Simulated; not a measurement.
A geometry optimisation was started from the structure below. CH6Si3, drawn as C1[Si][SiH2][SiH2]1.

```xyz
10

Si     1.4800    -0.0373    -0.5796
Si     0.3991    -1.8492     0.1048
C     -1.0804    -0.7704     0.5364
Si    -0.4217     0.9177     0.0364
H      1.6878    -0.0087    -2.0349
H      2.6078     0.3218     0.2926
H     -1.9666    -1.0480    -0.0703
H     -1.2970    -0.8074     1.6237
H     -0.2495     1.8042     1.1965
H     -1.1594     1.4774    -1.1055
```
Charge 0, spin multiplicity 1.

Task: Does this structure survive relaxation with PBE0/def2-TZVP, restricted as run, and what comes out?

Result: After 7 energy evaluations the energy has fallen by 0.59 eV and the intended bonds are there. The end point (Cs): saddle of order 2, 167i, 51i cm⁻¹. The lowest imaginary mode moves mainly H8, H7. The symmetry of the start probably held the run here.
Pushed off the saddle, the structure relaxes by a further 0.224 eV and now the bonds are those of the previous point (now against before: sorted bond angles differing by up to 10°; Si–C–Si–Si torsions 39/41° against 0°). The end point (C1): minimum.

Final geometry:
```xyz
10

Si     1.5226    -0.0655    -0.5245
Si     0.4937    -1.5635     1.0620
C     -1.0942    -0.7852     0.3413
Si    -0.4235     0.9839     0.2039
H      1.2550    -0.5289    -1.9190
H      2.8935     0.5005    -0.4267
H     -1.2005    -1.0815    -0.7141
H     -2.0245    -0.9988     0.8680
H     -0.2436     1.5830     1.5574
H     -1.2394     1.9342    -0.6024
```

Bonds are judged by distance (1.2 times the sum of covalent radii, 1.32 for bridging hydrogen, 1.5 where pieces are held stiffly; atoms across a flat four-ring of two O, N, S or halogen bridges, and doubly bridged s-block atoms, are not joined).
